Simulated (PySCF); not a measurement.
Species: Au(CO)Br, CAuBrO (singlet state).
SMILES: `[O+]#[C-]->[Au][Br]`

The closed-shell ground state was solved at several levels (PySCF, density fitting, gas phase). Isolated species at its PBE0-D3(BJ)/def2-SVP geometry, gas phase. Atoms past krypton carry effective core potentials; spin–orbit coupling is left out.

```
                          level  basis functions  total energy (Eh)  HOMO (eV)  LUMO (eV)  gap (eV)  dipole (D)
PBE0/pcSseg-1 (def2-TZVP on Au)              115         -2822.5880      -7.75      -2.43      5.32        3.94
            CAM-B3LYP/def2-SVPD              119         -2822.9325      -9.02      -1.46      7.56        4.23
```

Q: What might B3LYP/pcSseg-1 (def2-TZVP on Au) (115 basis functions) give for the same quantities?

A: Total energy -2823.0986 Eh, HOMO -7.49 eV, LUMO -2.64 eV, gap 4.85 eV, dipole 3.67 D.

Q: Over all these levels, which gives the widest orbital gap and which the narrowest?

A: CAM-B3LYP/def2-SVPD (range-separated hybrid) has the widest, 7.56 eV, and B3LYP/pcSseg-1 (def2-TZVP on Au) (global hybrid, 20 % exact exchange) the narrowest, 4.85 eV. Functional and basis both differ between the two, so the spread mixes both effects.

Q: How far do the dipole and the HOMO energy spread over the levels?

A: The dipole runs from 3.67 to 4.23 D (mean 3.95 D) and the HOMO from -9.02 to -7.49 eV.

Wall times with 4 atoms in the input: PBE0/pcSseg-1 Au:def2-TZVP NMR shielding, 9.2 s; B3LYP/pcSseg-1 Au:def2-TZVP NMR shielding, 9.3 s; TDDFT CAM-B3LYP/def2-SVPD, 32 s. They ran on one thread (processor not recorded). The times give a sense of scale, and aren't a controlled comparison.
